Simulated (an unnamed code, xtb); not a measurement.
# Isomers of C3H3BFNS in order of energy

6 gas-phase structures of C3H3BFNS, from a drawn sample of its isomers (lower ones may exist). Each was relaxed with GFN2-xTB:

A. `Bc1nc(F)cs1`, a singlet
B. `Bc1ncc(F)s1`, a singlet
C. `Bc1cnc(F)s1`, a singlet
D. `Bc1scnc1F`, a singlet
E. `Bc1ncsc1F`, a singlet
F. `Bc1csc(F)n1`, a singlet

Problem. Which do you expect lowest at r2SCAN-D4/def2-SVP, and how would the others follow?

Solution. Calculated order at r2SCAN-D4/def2-SVP: D (0.0), C (8.7), A (21.5), F (36.0), B (52.8), E (57.8) kJ/mol.

Energies above the lowest of each column, in kJ/mol; the last columns are at B3LYP/def2-SVP geometries:

| structure | GFN2-xTB | HF/STO-3G | r2SCAN-D4/def2-SVP | B3LYP/def2-SVP | CCSD(T)/def2-SVP + ΔMP2/def2-TZVPP |
| --- | --- | --- | --- | --- | --- |
| D | 0.0 | 1.2 | 0.0 | 0.0 | 0.0 |
| C | 5.6 | 0.0 | 8.7 | 8.3 | 7.5 |
| A | 9.5 | 31.8 | 21.5 | 20.4 | 18.3 |
| F | 15.1 | 15.6 | 36.0 | 32.0 | 29.6 |
| B | 23.8 | 33.6 | 52.8 | 50.2 | 51.6 |
| E | 24.3 | 20.9 | 57.8 | 53.4 | 55.1 |

Every level run on D puts it lowest or level with the lowest. Flexible structures stand in one conformer each, not always the lowest. ΔMP2 is the change of the MP2 energy from the smaller to the larger basis.

Over these structures GFN2-xTB departs from r2SCAN-D4/def2-SVP by 11.4 kJ/mol on average once a common shift is removed. The r2SCAN-D4/def2-SVP energy: about 1.6 s on a shared host (unnamed code).

Hardware used for the timed runs behind this: 2 threads of Intel Xeon 6975P-C (Granite Rapids). The machines were shared, and the unnamed code was a development build.
